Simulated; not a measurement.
**Nudged elastic band run: CH$_{5}$As**

Input:

```yaml
crystal:
  periodic: [false, false, false]
  atoms:
    - { symbol: C, position_ang: [-0.061796, -0.75426, -0.255766] }
    - { symbol: As, position_ang: [0.726553, 0.809475, 0.667244] }
    - { symbol: H, position_ang: [-0.248069, -1.532229, 0.484198] }
    - { symbol: H, position_ang: [0.663659, -1.129189, -0.977273] }
    - { symbol: H, position_ang: [-0.989884, -0.506671, -0.766606] }
    - { symbol: H, position_ang: [-0.577239, 1.273712, 1.302576] }
    - { symbol: H, position_ang: [0.547977, 1.771162, -0.499971] }
basis:
  gaussian: { orbitals: def2-TZVP }
hamiltonian:
  xc: r2scan
  dispersion: d4
neb:
  order_check: false
  images: 7
  f_tol: 0.05
  max_iterations: 60
  optimiser: fire
  climbing: true
  final_atoms:
    - { symbol: C, position_ang: [-0.61889043, -0.92727996, -0.54518306] }
    - { symbol: As, position_ang: [0.37929119, 0.42264997, 0.15298639] }
    - { symbol: H, position_ang: [-0.58194367, -1.80445745, 0.10211498] }
    - { symbol: H, position_ang: [1.81597509, 0.00569159, 0.29032986] }
    - { symbol: H, position_ang: [-1.63855881, -0.59040566, -0.73485989] }
    - { symbol: H, position_ang: [0.27394147, 1.23583732, 1.47972611] }
    - { symbol: H, position_ang: [0.43138616, 1.58996418, -0.79071238] }
  initial_path:
    images:
      - { positions_ang: [[-0.061796, -0.75426, -0.255766], [0.726553, 0.809475, 0.667244], [-0.248069, -1.532229, 0.484198], [0.663659, -1.129189, -0.977273], [-0.989884, -0.506671, -0.766606], [-0.577239, 1.273712, 1.302576], [0.547977, 1.771162, -0.499971]] }
      - { positions_ang: [[-0.12843302, -0.77041614, -0.28039207], [0.73838566, 0.76377391, 0.60519496], [-0.31869083, -1.5458396, 0.45667177], [0.86241014, -1.02866278, -0.87037102], [-1.08487401, -0.46680909, -0.72884204], [-0.52162878, 1.23851282, 1.32159561], [0.51403183, 1.74144088, -0.54945521]] }
      - { positions_ang: [[-0.19507004, -0.78657228, -0.30501815], [0.75021833, 0.71807282, 0.54314593], [-0.38931267, -1.55945021, 0.42914553], [1.06116129, -0.92813655, -0.76346905], [-1.17986401, -0.42694718, -0.69107807], [-0.46601856, 1.20331364, 1.34061523], [0.48008667, 1.71171975, -0.59893942]] }
      - { positions_ang: [[-0.26170707, -0.80272842, -0.32964422], [0.76205099, 0.67237173, 0.48109689], [-0.4599345, -1.57306081, 0.4016193], [1.25991243, -0.82761033, -0.65656707], [-1.27485402, -0.38708526, -0.65331411], [-0.41040834, 1.16811446, 1.35963484], [0.4461415, 1.68199863, -0.64842363]] }
      - { positions_ang: [[-0.32834409, -0.81888456, -0.35427029], [0.77388365, 0.62667064, 0.41904785], [-0.53055633, -1.58667141, 0.37409306], [1.45866358, -0.72708411, -0.5496651], [-1.36984403, -0.34722335, -0.61555014], [-0.35479811, 1.13291528, 1.37865446], [0.41219634, 1.65227751, -0.69790783]] }
      - { positions_ang: [[-0.40098067, -0.84598341, -0.40199849], [0.67523554, 0.57566547, 0.35253249], [-0.54340317, -1.64111792, 0.30609854], [1.54799146, -0.54389018, -0.33966636], [-1.43702273, -0.40801893, -0.64537758], [-0.19761322, 1.15864579, 1.40392237], [0.41699379, 1.63669917, -0.72110897]] }
      - { positions_ang: [[-0.47361726, -0.87308226, -0.44972668], [0.57658742, 0.52466031, 0.28601712], [-0.55625, -1.69556443, 0.23810402], [1.63731933, -0.36069626, -0.12966762], [-1.50420142, -0.46881451, -0.67520502], [-0.04042832, 1.1843763, 1.42919028], [0.42179125, 1.62112084, -0.74431011]] }
      - { positions_ang: [[-0.54625384, -0.90018111, -0.49745487], [0.4779393, 0.47365514, 0.21950175], [-0.56909684, -1.75001094, 0.1701095], [1.72664721, -0.17750233, 0.08033112], [-1.57138012, -0.52961009, -0.70503246], [0.11675658, 1.21010681, 1.4544582], [0.42658871, 1.60554251, -0.76751124]] }
      - { positions_ang: [[-0.61889043, -0.92727996, -0.54518306], [0.37929119, 0.42264997, 0.15298639], [-0.58194367, -1.80445745, 0.10211498], [1.81597509, 0.00569159, 0.29032986], [-1.63855881, -0.59040566, -0.73485989], [0.27394147, 1.23583732, 1.47972611], [0.43138616, 1.58996418, -0.79071238]] }
```

Command:

```bash
$ dft run input.yaml --threads 2 --pin off --max-ram 3072MiB --backend cpu --events-out ev --progress --plain --runs-dir out
```

Output, in part (warnings, iteration lines, the closing report on the highest movable image, with atoms numbered from 0):

```
NEB end point (image 0): max|allowed force component| = 1.432e-2 eV/Å (the criterion of neb.relax_end_points is 1.000e-2)
NEB end point (image 8): max|allowed force component| = 7.551e-3 eV/Å (the criterion of neb.relax_end_points is 1.000e-2)
NEB iter   1: max|band force component| = 2.436e0 eV/Å  barrier→ = 4.8734 eV  barrier← = 2.0953 eV  Δτ_max = 0.0467 Å  (260 SCF iters)
NEB iter   2: max|band force component| = 1.928e0 eV/Å  barrier→ = 4.6953 eV  barrier← = 1.9173 eV  Δτ_max = 0.0709 Å  (222 SCF iters)
NEB iter   3: max|band force component| = 1.866e0 eV/Å  barrier→ = 4.5824 eV  barrier← = 1.8044 eV  Δτ_max = 0.0289 Å  (219 SCF iters)
NEB iter   4: max|band force component| = 1.218e0 eV/Å  barrier→ = 4.5156 eV  barrier← = 1.7376 eV  Δτ_max = 0.0558 Å  (217 SCF iters)
NEB iter   5: max|band force component| = 1.647e0 eV/Å  barrier→ = 4.4834 eV  barrier← = 1.7054 eV  Δτ_max = 0.0274 Å  (222 SCF iters)
NEB iter   6: max|band force component| = 9.649e-1 eV/Å  barrier→ = 4.4267 eV  barrier← = 1.6487 eV  Δτ_max = 0.0205 Å  (220 SCF iters)
NEB iter   7: max|band force component| = 9.224e-1 eV/Å  barrier→ = 4.4009 eV  barrier← = 1.6229 eV  Δτ_max = 0.0395 Å  (226 SCF iters)
NEB iter   8: max|band force component| = 8.260e-1 eV/Å  barrier→ = 4.3579 eV  barrier← = 1.5799 eV  Δτ_max = 0.0552 Å  (221 SCF iters)
NEB iter   9: max|band force component| = 7.582e-1 eV/Å  barrier→ = 4.2979 eV  barrier← = 1.5199 eV  Δτ_max = 0.0658 Å  (221 SCF iters)
NEB iter  10: max|band force component| = 6.609e-1 eV/Å  barrier→ = 4.2345 eV  barrier← = 1.4565 eV  Δτ_max = 0.0698 Å  (222 SCF iters)
NEB iter  11: max|band force component| = 4.761e-1 eV/Å  barrier→ = 4.1709 eV  barrier← = 1.3929 eV  CI = image 5  Δτ_max = 0.0732 Å  (220 SCF iters)
NEB iter  12: max|band force component| = 4.071e-1 eV/Å  barrier→ = 4.1181 eV  barrier← = 1.3401 eV  CI = image 5  Δτ_max = 0.0065 Å  (222 SCF iters)
NEB iter  13: max|band force component| = 3.524e-1 eV/Å  barrier→ = 4.1128 eV  barrier← = 1.3348 eV  CI = image 5  Δτ_max = 0.0127 Å  (228 SCF iters)
NEB iter  14: max|band force component| = 3.655e-1 eV/Å  barrier→ = 4.1058 eV  barrier← = 1.3278 eV  CI = image 5  Δτ_max = 0.0180 Å  (227 SCF iters)
NEB iter  15: max|band force component| = 2.356e-1 eV/Å  barrier→ = 4.0948 eV  barrier← = 1.3168 eV  CI = image 5  Δτ_max = 0.0222 Å  (225 SCF iters)
NEB iter  16: max|band force component| = 2.840e-1 eV/Å  barrier→ = 4.0845 eV  barrier← = 1.3065 eV  CI = image 5  Δτ_max = 0.0246 Å  (225 SCF iters)
NEB iter  17: max|band force component| = 2.540e-1 eV/Å  barrier→ = 4.0729 eV  barrier← = 1.2949 eV  CI = image 5  Δτ_max = 0.0255 Å  (220 SCF iters)
NEB iter  18: max|band force component| = 3.032e-1 eV/Å  barrier→ = 4.0640 eV  barrier← = 1.2860 eV  CI = image 5  Δτ_max = 0.0293 Å  (222 SCF iters)
NEB iter  19: max|band force component| = 2.579e-1 eV/Å  barrier→ = 4.0554 eV  barrier← = 1.2774 eV  CI = image 5  Δτ_max = 0.0334 Å  (216 SCF iters)
NEB iter  20: max|band force component| = 3.216e-1 eV/Å  barrier→ = 4.0510 eV  barrier← = 1.2730 eV  CI = image 5  Δτ_max = 0.0076 Å  (221 SCF iters)
NEB iter  21: max|band force component| = 2.157e-1 eV/Å  barrier→ = 4.0505 eV  barrier← = 1.2725 eV  CI = image 5  Δτ_max = 0.0048 Å  (229 SCF iters)
NEB iter  22: max|band force component| = 1.829e-1 eV/Å  barrier→ = 4.0501 eV  barrier← = 1.2721 eV  CI = image 5  Δτ_max = 0.0043 Å  (232 SCF iters)
NEB iter  23: max|band force component| = 1.554e-1 eV/Å  barrier→ = 4.0498 eV  barrier← = 1.2718 eV  CI = image 5  Δτ_max = 0.0040 Å  (227 SCF iters)
NEB iter  24: max|band force component| = 1.612e-1 eV/Å  barrier→ = 4.0494 eV  barrier← = 1.2714 eV  CI = image 5  Δτ_max = 0.0041 Å  (231 SCF iters)
NEB iter  25: max|band force component| = 1.569e-1 eV/Å  barrier→ = 4.0492 eV  barrier← = 1.2712 eV  CI = image 5  Δτ_max = 0.0042 Å  (230 SCF iters)
NEB iter  26: max|band force component| = 1.487e-1 eV/Å  barrier→ = 4.0489 eV  barrier← = 1.2709 eV  CI = image 5  Δτ_max = 0.0039 Å  (234 SCF iters)
NEB iter  27: max|band force component| = 1.457e-1 eV/Å  barrier→ = 4.0487 eV  barrier← = 1.2707 eV  CI = image 5  Δτ_max = 0.0038 Å  (231 SCF iters)
NEB iter  28: max|band force component| = 1.258e-1 eV/Å  barrier→ = 4.0484 eV  barrier← = 1.2704 eV  CI = image 5  Δτ_max = 0.0033 Å  (222 SCF iters)
NEB iter  29: max|band force component| = 1.192e-1 eV/Å  barrier→ = 4.0482 eV  barrier← = 1.2702 eV  CI = image 5  Δτ_max = 0.0031 Å  (224 SCF iters)
NEB iter  30: max|band force component| = 1.238e-1 eV/Å  barrier→ = 4.0480 eV  barrier← = 1.2700 eV  CI = image 5  Δτ_max = 0.0030 Å  (224 SCF iters)
NEB iter  31: max|band force component| = 1.065e-1 eV/Å  barrier→ = 4.0478 eV  barrier← = 1.2698 eV  CI = image 5  Δτ_max = 0.0024 Å  (220 SCF iters)
NEB iter  32: max|band force component| = 1.242e-1 eV/Å  barrier→ = 4.0476 eV  barrier← = 1.2696 eV  CI = image 5  Δτ_max = 0.0030 Å  (223 SCF iters)
NEB iter  33: max|band force component| = 1.065e-1 eV/Å  barrier→ = 4.0474 eV  barrier← = 1.2694 eV  CI = image 5  Δτ_max = 0.0025 Å  (223 SCF iters)
NEB iter  34: max|band force component| = 1.266e-1 eV/Å  barrier→ = 4.0473 eV  barrier← = 1.2693 eV  CI = image 5  Δτ_max = 0.0030 Å  (227 SCF iters)
NEB iter  35: max|band force component| = 1.078e-1 eV/Å  barrier→ = 4.0471 eV  barrier← = 1.2691 eV  CI = image 5  Δτ_max = 0.0026 Å  (226 SCF iters)
NEB iter  36: max|band force component| = 1.306e-1 eV/Å  barrier→ = 4.0470 eV  barrier← = 1.2689 eV  CI = image 5  Δτ_max = 0.0032 Å  (215 SCF iters)
NEB iter  37: max|band force component| = 1.103e-1 eV/Å  barrier→ = 4.0468 eV  barrier← = 1.2688 eV  CI = image 5  Δτ_max = 0.0027 Å  (224 SCF iters)
NEB iter  38: max|band force component| = 1.362e-1 eV/Å  barrier→ = 4.0467 eV  barrier← = 1.2687 eV  CI = image 5  Δτ_max = 0.0033 Å  (226 SCF iters)
NEB iter  39: max|band force component| = 1.138e-1 eV/Å  barrier→ = 4.0465 eV  barrier← = 1.2685 eV  CI = image 5  Δτ_max = 0.0029 Å  (210 SCF iters)
NEB iter  40: max|band force component| = 1.432e-1 eV/Å  barrier→ = 4.0464 eV  barrier← = 1.2684 eV  CI = image 5  Δτ_max = 0.0035 Å  (222 SCF iters)
NEB iter  41: max|band force component| = 1.183e-1 eV/Å  barrier→ = 4.0463 eV  barrier← = 1.2682 eV  CI = image 5  Δτ_max = 0.0031 Å  (211 SCF iters)
NEB iter  42: max|band force component| = 1.516e-1 eV/Å  barrier→ = 4.0461 eV  barrier← = 1.2681 eV  CI = image 5  Δτ_max = 0.0037 Å  (223 SCF iters)
NEB iter  43: max|band force component| = 1.267e-1 eV/Å  barrier→ = 4.0460 eV  barrier← = 1.2680 eV  CI = image 5  Δτ_max = 0.0008 Å  (219 SCF iters)
NEB iter  44: max|band force component| = 7.272e-2 eV/Å  barrier→ = 4.0460 eV  barrier← = 1.2680 eV  CI = image 5  Δτ_max = 0.0012 Å  (200 SCF iters)
NEB iter  45: max|band force component| = 5.716e-2 eV/Å  barrier→ = 4.0459 eV  barrier← = 1.2679 eV  CI = image 5  Δτ_max = 0.0003 Å  (211 SCF iters)
NEB iter  46: max|band force component| = 5.681e-2 eV/Å  barrier→ = 4.0459 eV  barrier← = 1.2679 eV  CI = image 5  Δτ_max = 0.0007 Å  (194 SCF iters)
NEB iter  47: max|band force component| = 5.609e-2 eV/Å  barrier→ = 4.0458 eV  barrier← = 1.2678 eV  CI = image 5  Δτ_max = 0.0010 Å  (198 SCF iters)
NEB iter  48: max|band force component| = 5.504e-2 eV/Å  barrier→ = 4.0458 eV  barrier← = 1.2677 eV  CI = image 5  Δτ_max = 0.0013 Å  (199 SCF iters)
NEB iter  49: max|band force component| = 5.366e-2 eV/Å  barrier→ = 4.0456 eV  barrier← = 1.2676 eV  CI = image 5  Δτ_max = 0.0016 Å  (199 SCF iters)
NEB iter  50: max|band force component| = 5.198e-2 eV/Å  barrier→ = 4.0455 eV  barrier← = 1.2675 eV  CI = image 5  Δτ_max = 0.0019 Å  (199 SCF iters)
NEB iter  51: max|band force component| = 5.003e-2 eV/Å  barrier→ = 4.0454 eV  barrier← = 1.2674 eV  CI = image 5  Δτ_max = 0.0025 Å  (200 SCF iters)
NEB iter  52: max|band force component| = 4.760e-2 eV/Å  barrier→ = 4.0452 eV  barrier← = 1.2672 eV  CI = image 5  Δτ_max = 0.0000 Å  (501 SCF iters)
Total energy: -61955.06497372 eV, -2276.8066431331 hartree
Atom 0 at    -0.539616    -0.792798    -0.337117 Å, force    -0.012591     0.005263     0.010248 eV/Å
Atom 1 at     0.490061     0.550677     0.406266 Å, force    -0.001645    -0.002171    -0.001825 eV/Å
Atom 2 at    -0.309001    -1.758938     0.091969 Å, force     0.020636    -0.001327    -0.021416 eV/Å
Atom 3 at     1.352304    -0.540087    -0.339464 Å, force     0.000952    -0.000196    -0.003127 eV/Å
Atom 4 at    -1.526733    -0.665562    -0.769712 Å, force    -0.018021    -0.003858     0.025860 eV/Å
Atom 5 at    -0.041803     1.523952     1.548130 Å, force    -0.023110     0.000002    -0.016445 eV/Å
Atom 6 at     0.635990     1.614756    -0.645670 Å, force     0.033779     0.002287     0.006705 eV/Å
Dipole moment:     0.066179     0.124545     0.069919 e Å
```

The forces met the threshold. Neighbouring images differ by up to 1.7 eV, so the band resolves the path poorly. Another band between the same ends (7 images) ends at a top of the same energy, where a vibrational analysis finds 1 clearly imaginary mode. The orbitals stay closed-shell, which can raise the energy where a bond breaks towards radicals; this wasn't checked here.

Final band (atoms are numbered from 1 in the order of the input):

| image | path coordinate (Å) | energy (eV) | C1–H4 (Å) | As2–H4 (Å) |
| --- | --- | --- | --- | --- |
| 0 | 0.00 | 0.00 | 1.09 | 2.54 |
| 1 | 0.35 | 0.11 | 1.09 | 2.39 |
| 2 | 0.71 | 0.55 | 1.10 | 2.15 |
| 3 | 1.07 | 1.77 | 1.23 | 1.88 |
| 4 | 1.43 | 3.47 | 1.56 | 1.70 |
| 5 | 1.80 | 4.05 | 1.91 | 1.58 |
| 6 | 2.23 | 3.60 | 2.22 | 1.51 |
| 7 | 2.66 | 2.96 | 2.50 | 1.49 |
| 8 | 3.09 | 2.78 | 2.74 | 1.50 |

Time of the run: 4.2 min on 2 threads of AMD EPYC 9R45 (Zen 5) (shared host), peak memory 0.19 GiB.
